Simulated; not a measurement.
Zn+, configuration [Ar] 3d10 4s1. Method: non-relativistic Kohn-Sham, PBE, spin-polarised, spherical densities, point nucleus; open shells are filled with parallel spins first; computed with a radial shooting solver on a logarithmic mesh with Libxc functionals.

X-ray form factor f0, the Fourier transform of the density (f0(0) = 29):

| sin(theta)/lambda (1/angstrom) | f0 (electrons) |
|---|---|
| 0.05 | 28.595 |
| 0.1 | 27.496 |
| 0.15 | 25.960 |
| 0.2 | 24.221 |
| 0.25 | 22.429 |
| 0.3 | 20.661 |
| 0.4 | 17.356 |
| 0.5 | 14.509 |
| 0.6 | 12.200 |
| 0.8 | 9.086 |
| 1 | 7.388 |
| 1.25 | 6.223 |
| 1.5 | 5.413 |
| 2 | 3.992 |

Run time: the calculation behind this took 0.19 s of wall time on one thread (processor not recorded).
